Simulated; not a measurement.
The numbers below are computed, except where a source is named.
Q: The mean radii <r> (bohr) of the occupied orbitals of an atom or ion are listed with their occupations. Code: a radial shooting solver on a logarithmic mesh with Libxc functionals. Model: scalar-relativistic Kohn-Sham, BLYP, spin-polarised, spherical densities, point nucleus.

| orbital | occ. | <r> |
|---|---|---|
| 1s up | 1 | 0.01363 |
| 1s down | 1 | 0.01363 |
| 2s up | 1 | 0.05726 |
| 2s down | 1 | 0.05726 |
| 2p up | 3 | 0.05340 |
| 2p down | 3 | 0.05340 |
| 3s up | 1 | 0.1478 |
| 3s down | 1 | 0.1478 |
| 3p up | 3 | 0.1521 |
| 3p down | 3 | 0.1521 |
| 3d up | 5 | 0.1383 |
| 3d down | 5 | 0.1383 |
| 4s up | 1 | 0.3201 |
| 4s down | 1 | 0.3201 |
| 4p up | 3 | 0.3450 |
| 4p down | 3 | 0.3450 |
| 4d up | 5 | 0.3581 |
| 4d down | 5 | 0.3580 |
| 4f up | 7 | 0.3547 |
| 4f down | 7 | 0.3546 |
| 5s up | 1 | 0.6671 |
| 5s down | 1 | 0.6663 |
| 5p up | 3 | 0.7519 |
| 5p down | 3 | 0.7506 |
| 5d up | 5 | 0.8845 |
| 5d down | 5 | 0.8827 |
| 6s up | 1 | 1.466 |
| 6s down | 1 | 1.472 |
| 6p up | 3 | 1.803 |
| 6p down | 3 | 1.821 |
| 5f up | 3 | 1.457 |
| 7s up | 1 | 3.854 |
| 7s down | 1 | 3.891 |
| 7p up | 1 | 5.541 |

Name the element and its charge. Open shells, if any, are filled with parallel spins first.

A: Z = 92, uranium, charge 0: U in [Rn] 5f3 7s2 7p1. The 1s radius gives Z: for a bare nucleus <r> = (2 gamma + 1)/(2Z) with gamma = sqrt(1 - (Z/c)^2), 0.01349 bohr for Z = 92, and screening makes it slightly larger (0.01363 here). The occupations add up to 92, and the charge is Z minus that.

The run behind this took 0.37 s of wall time on one thread (processor not recorded).
